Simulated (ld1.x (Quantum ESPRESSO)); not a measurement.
**copper: TM pseudisation with LDA (PZ), scalar-relativistic reference atom.**

The input file (ld1.x (Quantum ESPRESSO) 7.5):

```
&input
   title='Cu', zed=29., rel=1, dft='PZ', iswitch=3,
   config='[Ar] 3d10 4s1 4p0',
   nld=3, rlderiv=1.25, eminld=-10.0, emaxld=5.0, deld=0.04
 /
 &inputp
   pseudotype=2, tm=.true., lloc=-2, rcloc=1.15,
   nlcc=.false.,
   file_pseudopw='Cu.UPF', file_wfcaegen='ae.wfc', file_wfcncgen='nc.wfc', file_beta='beta', file_chi='chi'
 /
3
3S  1  0   2.00   0.00  1.15  1.15  0.0
3P  2  1   6.00   0.00  1.15  1.15  0.0
3D  3  2  10.00   0.00  0.95  0.95  0.0
 &test
   configts(1)='3s2 3p6 3d10 4s1 4p0'
 /
```

Command:

```bash
ld1.x < Cu.in > Cu.out
```

Output (shortened: banner, matrices, multipoles, cross overlaps and the repeated all-electron block are left out):

```
Program LD1 v.7.5
     --------------------------- All-electron run ----------------------------

     Cu
     scalar relativistic calculation

     atomic number is 29.00
     dft =PZ   lsd =0 sic =0 latt =0  beta=0.20 tr2=1.0E-14
     Exchange-correlation= PZ
                           (   1   1   0   0   0   0   0)
     mesh =1199 r(mesh) = 100.25372 a.u. xmin = -7.00 dx = 0.01250
     1 Ry =  13.60569312 eV, c = 137.03599908

     n l     nl                  e(Ry)          e(Ha)          e(eV)
     1 0     1S 1( 2.00)      -649.2415      -324.6208     -8833.3811
     2 0     2S 1( 2.00)       -77.9384       -38.9692     -1060.4063
     2 1     2P 1( 6.00)       -67.3571       -33.6786      -916.4405
     3 0     3S 1( 2.00)        -8.3899        -4.1950      -114.1505
     3 1     3P 1( 6.00)        -5.2942        -2.6471       -72.0319
     3 2     3D 1(10.00)        -0.3913        -0.1957        -5.3243
     4 0     4S 1( 1.00)        -0.3576        -0.1788        -4.8648
     4 1     4P 1( 0.00)        -0.0577        -0.0288        -0.7850

     final scf error:  4.2E-15 reached in  29 iterations

     Etot =   -3304.518170 Ry,   -1652.259085 Ha,  -44960.260135 eV

     Ekin =    3352.291624 Ry,    1676.145812 Ha,   45610.251097 eV
     Encl =   -7962.289539 Ry,   -3981.144769 Ha, -108332.468018 eV
     Eh   =    1435.273990 Ry,     717.636995 Ha,   19527.897457 eV
     Exc  =    -129.794245 Ry,     -64.897123 Ha,   -1765.940670 eV

     normalization and overlap integrals

     s(1S/1S) =  1.000000  <r> =   0.0522  <r2> =    0.0037  r(max) =   0.0341
     s(2S/2S) =  1.000000  <r> =   0.2357  <r2> =    0.0655  r(max) =   0.1960
     s(2P/2P) =  1.000000  <r> =   0.2066  <r2> =    0.0524  r(max) =   0.1585
     s(3S/3S) =  1.000000  <r> =   0.7133  <r2> =    0.5889  r(max) =   0.6112
     s(3P/3P) =  1.000000  <r> =   0.7502  <r2> =    0.6671  r(max) =   0.6189
     s(3D/3D) =  1.000000  <r> =   1.0470  <r2> =    1.5711  r(max) =   0.5961
     s(4S/4S) =  1.000000  <r> =   2.8937  <r2> =    9.8815  r(max) =   2.2428
     s(4P/4P) =  1.000000  <r> =   4.8595  <r2> =   29.3066  r(max) =   3.5173

     ------------------------ End of All-electron run ------------------------

     --------------------- Generating NC pseudopotential ---------------------

      Generating local potential from pseudized AE potential:
      Matching radius rcloc =   1.1500
      Enforcing V''(0)=0 (lloc=-2)

      Local pseudo, rcloc= 1.142 Estimated cut-off energy=    24.57 Ry

      Wfc   3S  rcut= 1.142  Using Troullier-Martins method

      Wfc   3P  rcut= 1.142  Using Troullier-Martins method

      Wfc   3D  rcut= 0.959  Using Troullier-Martins method

     ------------------- End of pseudopotential generation -------------------

     Computing logarithmic derivative in   1.25417
     Computing logarithmic derivative in   1.25417
     Computing the partial wave expansion
     R is outside the sphere for l=    0 j= 0.00
     R is outside the sphere for l=    1 j= 0.00
     R is outside the sphere for l=    2 j= 0.00

     ---------------------- Testing the pseudopotential ----------------------

     Cu
     scalar relativistic calculation

     atomic number is 29.00   valence charge is 19.00
     dft =PZ   lsd =0 sic =0 latt =0  beta=0.20 tr2=1.0E-14
     mesh =1199 r(mesh) = 100.25372 xmin = -7.00 dx = 0.01250

     n l     nl             e AE (Ry)        e PS (Ry)    De AE-PS (Ry)
     1 0     3S   1( 2.00)       -8.38991       -8.38990       -0.00001
     2 1     3P   1( 6.00)       -5.29424       -5.29426        0.00002
     3 2     3D   1(10.00)       -0.39133       -0.39133       -0.00000
     2 0     4S   1( 1.00)       -0.35756       -0.38154        0.02398  !
     3 1     4P   1( 0.00)       -0.05769       -0.05626       -0.00144

     eps = 8.4E-16  iter = 13

     Etot =   -3304.518170 Ry,   -1652.259085 Ha,  -44960.260135 eV
     Etotps =  -393.635501 Ry,    -196.817750 Ha,   -5355.683825 eV

     Ekin =     234.916608 Ry,     117.458304 Ha,    3196.203276 eV
     Encl =    -803.301392 Ry,    -401.650696 Ha,  -10929.472226 eV
     Ehrt =     352.528200 Ry,     176.264100 Ha,    4796.390513 eV
     Ecxc =     -37.011136 Ry,     -18.505568 Ha,    -503.562163 eV
     Epseu=    -140.767781 Ry,     -70.383890 Ha,   -1915.243226 eV

     ---------------------- End of pseudopotential test ----------------------
```

Generation and configuration tests took about 1.4 s on one core of a shared server CPU.

Transferability test of the new file with ld1.x, input:

```
&input
   title='Cu', zed=29., rel=1, dft='PZ', iswitch=2,
   config='[Ar] 3d10 4s1 4p0'
 /
 &test
   file_pseudo='Cu.UPF', nconf=10,
   configts(1)='3s2 3p6 3d10 4s1 4p0',
   configts(2)='3s2 3p6 3d10 4s0 4p0',
   configts(3)='3s2 3p6 3d9 4s0 4p0',
   configts(4)='3s2 3p6 3d8 4s0 4p0',
   configts(5)='3s2 3p6 3d10 4s0 4p1',
   configts(6)='3s2 3p6 3d9 4s1 4p0',
   configts(7)='3s2 3p6 3d9 4s2 4p0',
   configts(8)='3s2 3p6 3d9 4s1 4p1',
   configts(9)='3s2 3p6 3d10 4s1 4p0', lsdts(9)=1,
   configts(10)='3s2 3p6 3d9 4s0 4p0', lsdts(10)=1
 /
```

```bash
ld1.x < Cu.test.in > Cu.test.out
```

Pseudopotential blocks of its output, shortened (energy terms left out; the distinct warnings before each block abridged to one line each):

```
     ---------------------- Testing the pseudopotential ----------------------

     n l     nl             e AE (Ry)        e PS (Ry)    De AE-PS (Ry)
     1 0     3S   1( 2.00)       -8.38991       -8.38990       -0.00001
     2 1     3P   1( 6.00)       -5.29424       -5.29426        0.00002
     3 2     3D   1(10.00)       -0.39133       -0.39133       -0.00000
     2 0     4S   1( 1.00)       -0.35756       -0.38154        0.02398  !
     3 1     4P   1( 0.00)       -0.05769       -0.05626       -0.00144

     eps = 9.9E-15  iter = 18

     Etot =   -3304.518170 Ry,   -1652.259085 Ha,  -44960.260135 eV
     Etotps =  -393.635500 Ry,    -196.817750 Ha,   -5355.683816 eV

     ---------------------- End of pseudopotential test ----------------------

          ---------------------- Testing the pseudopotential ----------------------

     n l     nl             e AE (Ry)        e PS (Ry)    De AE-PS (Ry)
     1 0     3S   1( 2.00)       -9.02829       -9.04446        0.01617  !
     2 1     3P   1( 6.00)       -5.93481       -5.95119        0.01637  !
     3 2     3D   1(10.00)       -1.02947       -1.04577        0.01630  !
     2 0     4S   1( 0.00)       -0.89362       -0.93538        0.04176  !
     3 1     4P   1( 0.00)       -0.48749       -0.49071        0.00322

     eps = 7.3E-15  iter = 12

     Etot =   -3303.898252 Ry,   -1651.949126 Ha,  -44951.825730 eV
     Etotps =  -392.983039 Ry,    -196.491520 Ha,   -5346.806634 eV
     dEtot_ae =       0.619917 Ry
     dEtot_ps =       0.652461 Ry,   Delta E=      -0.032544 Ry

     ---------------------- End of pseudopotential test ----------------------

          ---------------------- Testing the pseudopotential ----------------------

     n l     nl             e AE (Ry)        e PS (Ry)    De AE-PS (Ry)
     1 0     3S   1( 2.00)      -10.27453      -10.30091        0.02638  !
     2 1     3P   1( 6.00)       -7.17126       -7.19655        0.02530  !
     3 2     3D   1( 9.00)       -2.20362       -2.22700        0.02338  !
     2 0     4S   1( 0.00)       -1.65738       -1.72127        0.06389  !
     3 1     4P   1( 0.00)       -1.13097       -1.13228        0.00132

     eps = 3.8E-15  iter = 10

     Etot =   -3302.304289 Ry,   -1651.152145 Ha,  -44930.138757 eV
     Etotps =  -391.369172 Ry,    -195.684586 Ha,   -5324.848849 eV
     dEtot_ae =       2.213880 Ry
     dEtot_ps =       2.266328 Ry,   Delta E=      -0.052448 Ry

     ---------------------- End of pseudopotential test ----------------------

          ---------------------- Testing the pseudopotential ----------------------

     n l     nl             e AE (Ry)        e PS (Ry)    De AE-PS (Ry)
     1 0     3S   1( 2.00)      -11.77128      -11.81212        0.04083  !
     2 1     3P   1( 6.00)       -8.65268       -8.68876        0.03607  !
     3 2     3D   1( 8.00)       -3.61951       -3.65010        0.03058  !
     2 0     4S   1( 0.00)       -2.54486       -2.63980        0.09494  !
     3 1     4P   1( 0.00)       -1.91208       -1.90945       -0.00263

     eps = 6.8E-15  iter = 20

     Etot =   -3299.411094 Ry,   -1649.705547 Ha,  -44890.774829 eV
     Etotps =  -388.448742 Ry,    -194.224371 Ha,   -5285.114380 eV
     dEtot_ae =       5.107076 Ry
     dEtot_ps =       5.186758 Ry,   Delta E=      -0.079682 Ry

     ---------------------- End of pseudopotential test ----------------------

          ---------------------- Testing the pseudopotential ----------------------

     n l     nl             e AE (Ry)        e PS (Ry)    De AE-PS (Ry)
     1 0     3S   1( 2.00)       -8.54403       -8.56039        0.01636  !
     2 1     3P   1( 6.00)       -5.44939       -5.46569        0.01630  !
     3 2     3D   1(10.00)       -0.54411       -0.55991        0.01579  !
     2 0     4S   1( 0.00)       -0.46441       -0.50028        0.03588  !
     3 1     4P   1( 1.00)       -0.13637       -0.14059        0.00423

     eps = 9.4E-15  iter = 12

     Etot =   -3304.205276 Ry,   -1652.102638 Ha,  -44956.003006 eV
     Etotps =  -393.294264 Ry,    -196.647132 Ha,   -5351.041061 eV
     dEtot_ae =       0.312893 Ry
     dEtot_ps =       0.341236 Ry,   Delta E=      -0.028343 Ry

     ---------------------- End of pseudopotential test ----------------------

          ---------------------- Testing the pseudopotential ----------------------

     n l     nl             e AE (Ry)        e PS (Ry)    De AE-PS (Ry)
     1 0     3S   1( 2.00)       -9.47290       -9.47568        0.00279
     2 1     3P   1( 6.00)       -6.36898       -6.37120        0.00222
     3 2     3D   1( 9.00)       -1.41147       -1.41246        0.00098
     2 0     4S   1( 1.00)       -1.02415       -1.06508        0.04093  !
     3 1     4P   1( 0.00)       -0.58100       -0.57613       -0.00487

     eps = 8.0E-15  iter = 13

     Etot =   -3303.643421 Ry,   -1651.821710 Ha,  -44948.358573 eV
     Etotps =  -392.760044 Ry,    -196.380022 Ha,   -5343.772626 eV
     dEtot_ae =       0.874749 Ry
     dEtot_ps =       0.875456 Ry,   Delta E=      -0.000708 Ry

     ---------------------- End of pseudopotential test ----------------------

          BEWARE! Errors in PS-KS equations
     ---------------------- Testing the pseudopotential ----------------------

     n l     nl             e AE (Ry)        e PS (Ry)    De AE-PS (Ry)
     1 0     3S   1( 2.00)       -8.77663       -8.76127       -0.01536  !
     2 1     3P   1( 6.00)       -5.67190       -5.65608       -0.01583  !
     3 2     3D   1( 9.00)       -0.71965       -0.70289       -0.01676  !
     2 0     4S   1( 2.00)       -0.44448       -0.46771        0.02323  !
     3 1     4P   1( 0.00)       -0.09477       -0.08813       -0.00664  !

     eps = 4.5E-15  iter = 14

     Etot =   -3304.370942 Ry,   -1652.185471 Ha,  -44958.256995 eV
     Etotps =  -393.519470 Ry,    -196.759735 Ha,   -5354.105147 eV
     dEtot_ae =       0.147228 Ry
     dEtot_ps =       0.116030 Ry,   Delta E=       0.031198 Ry

     ---------------------- End of pseudopotential test ----------------------

          ---------------------- Testing the pseudopotential ----------------------

     n l     nl             e AE (Ry)        e PS (Ry)    De AE-PS (Ry)
     1 0     3S   1( 2.00)       -8.92991       -8.93759        0.00767  !
     2 1     3P   1( 6.00)       -5.82548       -5.83229        0.00680  !
     3 2     3D   1( 9.00)       -0.86955       -0.87453        0.00498
     2 0     4S   1( 1.00)       -0.54219       -0.58051        0.03832  !
     3 1     4P   1( 1.00)       -0.16621       -0.16693        0.00072

     eps = 9.2E-15  iter = 15

     Etot =   -3304.008496 Ry,   -1652.004248 Ha,  -44953.325676 eV
     Etotps =  -393.123457 Ry,    -196.561728 Ha,   -5348.717111 eV
     dEtot_ae =       0.509673 Ry
     dEtot_ps =       0.512043 Ry,   Delta E=      -0.002370 Ry

     ---------------------- End of pseudopotential test ----------------------

          BEWARE! Errors in PS-KS equations
     ---------------------- Testing the pseudopotential ----------------------

     n l     nl             e AE (Ry)        e PS (Ry)    De AE-PS (Ry)
     1 0     3S   1( 1.00)       -8.38455       -8.38558        0.00103
     2 1     3P   1( 3.00)       -5.28949       -5.29004        0.00056
     3 2     3D   1( 5.00)       -0.39215       -0.39297        0.00082
     2 0     4S   1( 1.00)       -0.37955       -0.40378        0.02423  !
     3 1     4P   1( 0.00)       -0.07165       -0.06980       -0.00185
     1 0     3S   2( 1.00)       -8.38607       -8.38542       -0.00065
     2 1     3P   2( 3.00)       -5.28985       -5.28975       -0.00010
     3 2     3D   2( 5.00)       -0.38135       -0.38096       -0.00040
     2 0     4S   2( 0.00)       -0.32405       -0.34837        0.02432  !
     3 1     4P   2( 0.00)       -0.03555       -0.03531       -0.00024

     eps = 9.3E-15  iter = 16

     Etot =   -3304.531666 Ry,   -1652.265833 Ha,  -44960.443764 eV
     Etotps =  -393.649020 Ry,    -196.824510 Ha,   -5355.867768 eV
     dEtot_ae =      -0.013496 Ry
     dEtot_ps =      -0.013520 Ry,   Delta E=       0.000024 Ry

     ---------------------- End of pseudopotential test ----------------------

          ---------------------- Testing the pseudopotential ----------------------

     n l     nl             e AE (Ry)        e PS (Ry)    De AE-PS (Ry)
     1 0     3S   1( 1.00)      -10.31251      -10.34466        0.03215  !
     2 1     3P   1( 3.00)       -7.20826       -7.23936        0.03110  !
     3 2     3D   1( 5.00)       -2.23742       -2.26471        0.02730  !
     2 0     4S   1( 0.00)       -1.66652       -1.73149        0.06497  !
     3 1     4P   1( 0.00)       -1.13700       -1.13823        0.00123
     1 0     3S   2( 1.00)      -10.23221      -10.25200        0.01979  !
     2 1     3P   2( 3.00)       -7.13006       -7.14885        0.01879  !
     3 2     3D   2( 4.00)       -2.16622       -2.18518        0.01896  !
     2 0     4S   2( 0.00)       -1.64734       -1.70999        0.06265  !
     3 1     4P   2( 0.00)       -1.12431       -1.12571        0.00140

     eps = 1.2E-15  iter = 19

     Etot =   -3302.322088 Ry,   -1651.161044 Ha,  -44930.380917 eV
     Etotps =  -391.389055 Ry,    -195.694527 Ha,   -5325.119373 eV
     dEtot_ae =       2.196082 Ry
     dEtot_ps =       2.246445 Ry,   Delta E=      -0.050363 Ry

     ---------------------- End of pseudopotential test ----------------------
```
